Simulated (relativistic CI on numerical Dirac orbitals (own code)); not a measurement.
## Radial parameters of Cn¹⁰⁺

Calculated at this level of theory: Dirac-Coulomb-Breit CI, KLI orbitals optimised for each configuration, model QED (radiative potential, 1s self-energy scaled to tabulated hydrogen-like ionisation energies up to Z = 110 and extrapolated), unscaled Slater integrals (own radial code, finite nucleus).

Slater integrals F^k, G^k are unscaled and averaged over j, outside the closed core [Xe] 4f14 5d10 5f14 6s2; ζ comes from projecting the Hamiltonian with its Breit term on Σ l·s of the shell.

- 6p6 6d2: F^2(6d,6d) = 79573, F^4(6d,6d) = 54931, ζ(6d) = 15863 cm⁻¹; <r>(6d) = 1.364, <r^2>(6d) = 2.071 (bohr units).
- 6p6 6d 7s: ζ(6d) = 16136, G^2(6d,7s) = 38171 cm⁻¹; <r>(6d) = 1.362, <r^2>(6d) = 2.067, <r>(7s) = 1.763, <r^2>(7s) = 3.428 (bohr units).
- 6p6 6d 6f: ζ(6d) = 16269, F^2(6d,6f) = 58766, F^4(6d,6f) = 37953, G^1(6d,6f) = 62698, G^3(6d,6f) = 40112, G^5(6d,6f) = 29298, ζ(6f) = 1313.8 cm⁻¹; <r>(6d) = 1.36, <r^2>(6d) = 2.061, <r>(6f) = 1.857, <r^2>(6f) = 3.851 (bohr units).

Problem. Give the Racah parameters of the d shell in 6p6 6d2.

Solution. B = F²/49 − 5F⁴/441 = 1001 cm⁻¹ and C = 35F⁴/441 = 4360 cm⁻¹.

Averages of the first 10 configurations, taken without configuration mixing, which lowers the lowest level and can move excited configurations by several eV; other configurations of the list can lie among them:

```csv
Configuration,Parity,States,Average energy above the lowest level (eV)
6p6 6d2,even,45,6.8
6p6 6d 7s,even,20,23.9
6p6 7s2,even,1,42.5
6p6 6d 6f,odd,140,60.9
6p6 6d 7p,odd,60,47.7
6p6 7s 7p,odd,12,65.3
6p5 6d3,odd,720,78.9
6p6 6f2,even,91,116.4
6p6 6f 7s,odd,28,79.2
6p6 6d 6g,even,180,102.2
```

The calculation behind this needed 3.4 s (wall time) on one thread of Arm Neoverse N1. The host was shared, so the time is rough.
